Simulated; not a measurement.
Isolated molecules relaxed with PBE0-D4/def2-TZVP; ΔE leaves out vibrations. CCSD(T)/CBS is the MP2 limit (def2-TZVPP, def2-QZVPP) plus CCSD(T) − MP2 in def2-TZVPP, frozen cores. This one scheme is used for every species. Functionals use def2-TZVPP. Each species was taken in one conformer, which may not be the lowest.

`O=CO[SiH2]F` + `O[SiH3]` → `O=CO[SiH2][SiH2]O` + H–F  (formal exchange of groups at the Si–F bond)

(1) Is it downhill or uphill in electronic energy at CCSD(T)/CBS, and by how much? (An estimate is asked.)

(2) What do these levels give: ωB97X-V, ωB97M-V, r2SCAN, HF/def2-TZVPP, MP2/def2-QZVPP, SCS-MP2/def2-QZVPP? (An estimate is asked.)

Largest T1 diagnostic among the species: 0.015.

Answers

(1) Computed: Uphill: ΔE = +32.6 kcal/mol.

(2) The program gave: ωB97X-V 32.8, ωB97M-V 33.9, r2SCAN 32.5, HF/def2-TZVPP 42.4, MP2/def2-QZVPP 34.6, SCS-MP2/def2-QZVPP 36.6 kcal/mol.

The D4 term adds −3.2 kcal/mol with B3LYP and −1.8 kcal/mol with PBE0; it sums over pairs of atoms, weighted by their polarisabilities, and B3LYP, whose exchange is more repulsive, gets the larger term. From PBE to PBE0 (25 % exact exchange), in def2-TZVPP and without D4, ΔE moves by +1.8 kcal/mol. In def2-TZVPP, CCSD(T) changes the Hartree–Fock value by −9.1 kcal/mol (the triples alone add −1.4 kcal/mol) and MP2 changes it by −7.6 kcal/mol.

B3LYP here is the variant with VWN-RPA as its local correlation; programs differ in this.

Wall-clock times of runs on species here (2 to 8 atoms): CCSD(T)/def2-QZVPP single point, 0.75 s; PBE0-D4/def2-TZVP vibrational analysis (3 runs), 1.2 s to 1.7 min each. They ran on 2 threads of Arm Neoverse V2 (where recorded). Some hosts were shared with other jobs. The program was a development build.
